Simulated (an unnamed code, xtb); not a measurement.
One start relaxed at several levels (xtb for GFN2-xTB, else the unnamed code in def2-TZVP; the unnamed code runs restricted): C2H4Ga2 (intended: SMILES [GaH2][C]#[C][GaH2]), every atom displaced at random, sigma 0.10 A.

```xyz
8

Ga    -0.1612     2.2596    -0.8883
C      0.2701     0.6016    -0.2710
C      0.3253    -0.4363     0.2217
Ga     0.6553    -2.1597     0.9303
H      0.5305     2.8538    -2.1488
H     -1.7618     2.6824    -1.0214
H     -0.7526    -3.4283     0.5224
H      0.8943    -2.3731     2.6550
```
Charge 0, spin multiplicity 1.

Bonds are judged by distance (1.2 times the sum of covalent radii, 1.32 for bridging hydrogen, 1.5 where pieces are held stiffly; atoms across a flat four-ring of two O, N, S or halogen bridges, and doubly bridged s-block atoms, are not joined).

| level | first stationary point | lowering from it (kcal/mol) | final structure | point group | C–C bonds (Å) | C–Ga bonds (Å) | Ga–H bonds (Å) | lowest mode (cm⁻¹) | rough cost (core-s, shared machine) |
|---|---|---|---|---|---|---|---|---|---|
| GFN2-xTB | minimum | 0.0 | same bonds | D2 | 1.225 | 1.971 | 1.567 | 42 | - |
| PBE | minimum | 0.0 | same bonds | D2d | 1.235 | 1.921 | 1.569 | 78 | 300 |
| PBE0 | minimum | 0.0 | same bonds | D2d | 1.222 | 1.915 | 1.560 to 1.561 | 81 | 600 |

GFN2-xTB: Another start of this set (sigma 0.45 Å) ends 0.75 kcal/mol lower at this level (C2H2Ga2 + H2, closest contact C···H 2.44 Å; C1).
